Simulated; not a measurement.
The numbers below are computed, except where a source is named.
Question: The mean radii <r> (bohr) of the occupied orbitals of an atom or ion are listed with their occupations. Level of theory: scalar-relativistic Kohn-Sham, LB94 model potential, spin-polarised, spherical densities, finite nucleus; Fermi nuclear charge, rms radius of each element as measured or else 0.836 A^(1/3) + 0.57 fm (a radial shooting solver on a logarithmic mesh with Libxc functionals).

| orbital | occ. | <r> |
|---|---|---|
| 1s up | 1 | 0.01140 |
| 1s down | 1 | 0.01140 |
| 2s up | 1 | 0.04747 |
| 2s down | 1 | 0.04749 |
| 2p up | 3 | 0.04575 |
| 2p down | 3 | 0.04576 |
| 3s up | 1 | 0.1175 |
| 3s down | 1 | 0.1174 |
| 3p up | 3 | 0.1218 |
| 3p down | 1 | 0.1217 |

Name the element and its charge. Open shells, if any, are filled with parallel spins first.

Answer: Z = 103, lawrencium, charge +87: Lr87+ in [Ne] 3s2 3p4. The 1s radius gives Z: for a bare nucleus <r> = (2 gamma + 1)/(2Z) with gamma = sqrt(1 - (Z/c)^2), 0.01126 bohr for Z = 103, and screening makes it slightly larger (0.01140 here). The occupations add up to 16, and the charge is Z minus that.

The run behind this needed 0.13 s of wall time on one thread (processor not recorded).
